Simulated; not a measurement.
## Redistribution: C2BrF3 + C2HF3 → C2F4 + C2HBrF2

Gas-phase species: C2BrF3 (bromotrifluoroethene) `FC(F)=C(F)Br`, singlet; C2HF3 (trifluoroethylene) `FC=C(F)F`, singlet; C2F4 (tetrafluoroethylene) `FC(F)=C(F)F`, singlet; C2HBrF2 `F/C=C(\F)Br`, singlet. The partners trade Br for F; both sit on C, so the bond types are kept.

Shapes, held fixed at every level: PBE0-D4/def2-TZVP. Programs: an electronic-structure code. Electronic energies: no zero-point or thermal term.

| level | kind | ΔE (kJ/mol) | less CCSD(T)/def2-TZVPP |
| --- | --- | --- | --- |
| HF/def2-TZVPP | Hartree–Fock | +9.2 | +1.1 |
| r2SCAN-D4/def2-TZVPP | meta-GGA | +8.7 | +0.6 |
| PBE0-D4/def2-TZVPP | global hybrid | +8.5 | +0.4 |
| wB97M-V/def2-TZVPP | range-separated hybrid | +9.4 | +1.3 |
| wB97X-V/def2-TZVPP | range-separated hybrid | +9.0 | +0.9 |
| B2PLYP/def2-TZVPP | double hybrid | +8.2 | +0.1 |
| CCSD/def2-TZVPP | coupled cluster or CI | +8.3 | +0.2 |
| CCSD(T)/def2-TZVPP | coupled cluster or CI | +8.1 | 0.0 |

The highest level, CCSD(T)/def2-TZVPP, gives ΔE = +8.1 kJ/mol; the levels span +8.1 to +9.4. The column of differences is taken from that level and isn't an error. No measured value is set beside it here. Relativity is left out for Br. Outer-core shells of Br are correlated, in sets that cover them unevenly.

Cost: 27 timed runs behind this (inputs of 6 atoms) took 1.4 s to 4.1 min of wall time each (median 6 s), on 2 to 4 threads of Intel Xeon at 2.6 GHz (where recorded). Some hosts were shared with other jobs. The program was a development build.
